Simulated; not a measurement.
Fractional charge and spin in the 6p shell of berkelium: the spin-up occupation runs from 2 to 3 and the spin-down occupation from 2 to 3; the fullest corner is Bk2+, [Hg] 5f(up 4.5, down 4.5) 6p(up 3, down 3). Method: scalar-relativistic Kohn-Sham, r2SCAN, spin-polarised, spherical densities, finite nucleus; meta-GGA in the generalised Kohn-Sham scheme; Fermi nuclear charge, rms radius of each element as measured or else 0.836 A^(1/3) + 0.57 fm; computed with a radial shooting solver on a logarithmic mesh with Libxc functionals. Energy (eV) minus the two flat planes that join the four corners (they meet along the diagonal where the two added fractions sum to one electron); zero is where a piecewise linear energy would lie.

down \ up,2,2.5,3
2,0.000,-1.496,0.000
2.5,-1.496,0.298,-1.412
3,0.000,-1.412,0.000

Corners above the fullest one (they belong to Bk3+ and the next ion): (up 3, down 2) 44.098 eV, (up 2, down 3) 44.098 eV, (up 2, down 2) 101.03 eV. With half an added electron in each spin the energy lies 0.298 eV from the planes, and with half an added electron in spin up alone -1.496 eV. The planes are only a guide here: the flat-plane condition holds for ground states with one frontier orbital, while this shell lies below other occupied shells, so the corners above the fullest one are inner-hole states and not the ground states of those ions.

Timing: 6 timed runs behind this needed 0.42 to 0.46 s of wall time each (median 0.45 s), on one thread (processor not recorded).
